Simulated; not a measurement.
Minus the highest occupied eigenvalue as an estimate of the ionisation energy, Zr to Zr19+. The LB94 potential has the -1/r tail that LDA and GGA lack but no energy functional. Method: Dirac Kohn-Sham, LB94 model potential, spin-unpolarised, spherical densities, finite nucleus; open shells fill j = l - 1/2 first; Fermi nuclear charge, rms radius 4.2694 fm; computed with a radial shooting solver on a logarithmic mesh with Libxc functionals.

species,configuration,HOMO,-e(HOMO) (eV),<r> (bohr),"IE, NIST (eV)",kind
Zr,[Kr] 4d2 5s2,5s1/2,7.581,3.55,6.634,exp.
Zr+,[Kr] 4d2 5s1,5s1/2,14.121,3.24,13.130,exp.
Zr2+,[Kr] 4d2,4d3/2,23.720,1.95,23.170,semi-emp.
Zr3+,[Kr] 4d1,4d3/2,35.591,1.80,34.418,exp.
Zr4+,[Kr],4p3/2,80.166,1.32,80.35,semi-emp.
Zr5+,[Ar] 3d10 4s2 4p5,4p3/2,97.009,1.29,96.38,semi-emp.
Zr6+,[Ar] 3d10 4s2 4p4,4p3/2,114.59,1.25,112,theory
Zr7+,[Ar] 3d10 4s2 4p3,4p3/2,132.89,1.22,133.7,semi-emp.
Zr8+,[Ar] 3d10 4s2 4p2,4p1/2,154.49,1.17,153,theory
Zr9+,[Ar] 3d10 4s2 4p1,4p1/2,174.46,1.14,172.02,semi-emp.
Zr10+,[Ar] 3d10 4s2,4s1/2,219.98,1.06,214.9,semi-emp.
Zr11+,[Ar] 3d10 4s1,4s1/2,242.36,1.04,236.25,exp.
Zr12+,[Ar] 3d10,3d5/2,422.74,0.443,426,theory
Zr13+,[Ar] 3d9,3d5/2,470.36,0.433,470,theory
Zr14+,[Ar] 3d8,3d5/2,519.71,0.423,520,theory
Zr15+,[Ar] 3d7,3d5/2,570.75,0.415,573,theory
Zr16+,[Ar] 3d6,3d5/2,623.45,0.406,622,theory
Zr17+,[Ar] 3d5,3d5/2,677.80,0.398,690,theory
Zr18+,[Ar] 3d4,3d3/2,737.22,0.388,745,theory
Zr19+,[Ar] 3d3,3d3/2,795.08,0.381,803,theory

Reference values: NIST Atomic Spectra Database (exp. = measured, semi-emp. = semi-empirical, theory = theoretical value adopted there). Spin polarisation and multiplet splitting are left out.

Beside tabulated values, note that spin-unpolarised runs miss the spin-polarisation part of the exchange energy of open shells.

Time and hardware: 20 timed runs behind this took 0.09 to 5.2 s of wall time each (median 0.12 s), on one thread (processor not recorded).
